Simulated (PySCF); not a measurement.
C₆H₆O₃.
Geometry (GFN2-xTB, Å), atoms numbered from 1 in this order:
```xyz
15
C6H6O3 angstrom
C      2.9745    0.0180   -0.5547
O      1.5649    0.1359   -0.6691
C      0.8598   -0.1898    0.4226
O      1.3533   -0.5640    1.4591
C     -0.5813   -0.0370    0.2102
C     -1.6187   -0.2720    1.0821
C     -2.7980    0.0314    0.3752
C     -2.3942    0.4267   -0.8684
O     -1.0661    0.3882   -0.9770
H      3.2524   -1.0118   -0.3209
H      3.3478    0.6690    0.2386
H      3.3812    0.3153   -1.5178
H     -1.5269   -0.6157    2.0913
H     -3.8038   -0.0332    0.7357
H     -2.9493    0.7468   -1.7287
```

Computed geometry: GFN2-xTB, gas phase.

Take the most abundant isotopes and a rigid rotor. The values belong to one conformer with, in the numbering `[CH3:1][O:2][C:3](=[O:4])[c:5]1[cH:6][cH:7][cH:8][o:9]1`, C1–O2–C3–O4 0°, O2–C3–C5–C6 180°.

What are A, B and C (GHz)?

Ia = 110.28, Ib = 461.15, Ic = 568.25 u·Å²; 505379 MHz·u·Å²/I gives 4583, 1096 and 889.4 MHz, that is A = 4.5828, B = 1.0959, C = 0.8894 GHz.

What kind of rotor is it?

An asymmetric top; Ray's κ = -0.888.

What does the inertial defect say?

Not planar: Δ = Ic − Ia − Ib = -3.17 u·Å². For a rigid frame Δ = −2 Σ m c², so Σ m c² = 1.59 u·Å² lies off the ab plane, practically all of it from hydrogen. The atom farthest from that plane is 0.89 Å away.

Give the other two planar moments, Paa and Pbb, and the rms extents of the mass along the axes.

Paa = Σ m a² = (Ib + Ic − Ia)/2 = 459.56 and Pbb = Σ m b² = (Ia + Ic − Ib)/2 = 108.69 u·Å². With the mass M = 126.03 u, the rms extents √(P/M) along a, b and c are 1.91, 0.93, 0.11 Å.

Estimate the classical rotational partition function at 50 K, 200 K and 500 K.

Point group Cs, symmetry number σ = 1; q = (√π/σ)·√((kT/h)³/(ABC)), k/h = 20836.6 MHz/K: 28200 at 50 K, 226000 at 200 K, 892000 at 500 K.

No GFN2-xTB frequencies stand behind this structure, so it isn't proved a minimum. Constants of a rigid frame at the computed geometry: no zero-point averaging, no centrifugal distortion.

Cost: the B3LYP/pcJ-1 indirect spin-spin coupling run behind this (15 atoms in its input) took 56 s (wall time) on one thread (processor not recorded).
